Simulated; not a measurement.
Dispersion coefficients C6 (hartree bohr^6) between ground-configuration atoms and ions, from the Casimir-Polder integral (3/pi) of alpha_A(iw) alpha_B(iw). All-electron calculation, scalar-relativistic Kohn-Sham, LDA (Slater exchange, Perdew-Wang correlation), spin-unpolarised, spherical densities, finite nucleus; Fermi nuclear charge, rms radius of each element as measured or else 0.836 A^(1/3) + 0.57 fm. Program: a radial shooting solver on a logarithmic mesh with Libxc functionals. Response by self-consistent Sternheimer equations with the Hartree and adiabatic LDA kernel, the relativistic mass of each level held fixed and spin-orbit coupling left out. For heavy and open-shell atoms this level of theory can miss by tens of per cent.

| C6 | At | Cd | Sb2+ | Bh+ | Sr+ | Md | Pt2+ | Tm3+ |
|---|---|---|---|---|---|---|---|---|
| At | 515.0 |  |  |  |  |  |  |  |
| Cd | 445.8 | 395.8 |  |  |  |  |  |  |
| Sb2+ | 218.3 | 185.5 | 94.60 |  |  |  |  |  |
| Bh+ | 417.5 | 358.2 | 179.1 | 340.8 |  |  |  |  |
| Sr+ | 521.6 | 483.7 | 210.1 | 412.7 | 638.3 |  |  |  |
| Md | 802.4 | 735.0 | 326.0 | 637.4 | 947.3 | 1417 |  |  |
| Pt2+ | 170.1 | 141.2 | 76.11 | 142.2 | 153.3 | 240.4 | 64.27 |  |
| Tm3+ | 97.26 | 79.52 | 44.68 | 82.63 | 83.79 | 132.5 | 39.18 | 24.64 |

Static polarisabilities (bohr^3): At ([Hg] 6p5) 41.53, Cd ([Kr] 4d10 5s2) 44.67, Sb2+ ([Kr] 4d10 5s2 5p1) 15.13, Bh+ ([Rn] 5f14 6d4 7s2) 31.46, Sr+ ([Kr] 5s1) 78.27, Md ([Rn] 5f13 7s2) 105.2, Pt2+ ([Xe] 4f14 5d8) 9.753, Tm3+ ([Xe] 4f12) 4.842. The combination rule 2 Ca Cb / ((alpha_b/alpha_a) Ca + (alpha_a/alpha_b) Cb) gives 43.46 for Tm3+-Sb2+, against 44.68 from the integral.

Run times: 8 timed runs behind this took 0.39 to 0.96 s of wall time each (median 0.59 s), on one thread (processor not recorded).
